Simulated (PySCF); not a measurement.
The aim was a calculation of HSn (SMILES [SnH]), doublet, geometry from GFN2-xTB (such geometries of metal compounds can be far from the true shape) (core potentials on Sn) with M06L/def2-SV(P) run with PySCF.

PySCF was given this input:
```python
from pyscf import gto, scf, dft

mol = gto.M(
    atom='''
Sn   -0.00000000   -0.00000000   -0.03544185
Hh     0.00000000    0.00000000    1.77209231
''',
    basis='def2-sv(p)',
    ecp={'Sn': 'def2-sv(p)'},
    charge=0,
    spin=1,
    verbose=3,
)

mf = dft.UKS(mol)
mf.xc = 'm06l'
mf.kernel()
```

It wrote (shortened):

```
Traceback (most recent call last):
  File "input.py", line 3, in <module>
  File "site-packages/pyscf/gto/mole.py", line 119, in M
  File "site-packages/pyscf/gto/mole.py", line 2558, in build
  File "site-packages/pyscf/gto/mole.py", line 394, in format_atom
  File "site-packages/pyscf/gto/mole.py", line 394, in <listcomp>
  File "site-packages/pyscf/gto/mole.py", line 373, in str2atm
  File "site-packages/pyscf/data/elements.py", line 1218, in _atom_symbol
RuntimeError: Unsupported atom symbol HH
```

**Question.** What went wrong, and how is it mended?

**Answer.** The element symbol of atom 2 was typed as Hh. The run stops with an error: `RuntimeError: Unsupported atom symbol HH`. Mend: type H.
```diff
     atom='''
-Sn   -0.00000000   -0.00000000   -0.03544185
-Hh     0.00000000    0.00000000    1.77209231
+Sn   -0.000000   -0.000000   -0.035442
+H     0.000000    0.000000    1.772092
 ''',
```
The mended run converges to -214.99476 Eh.
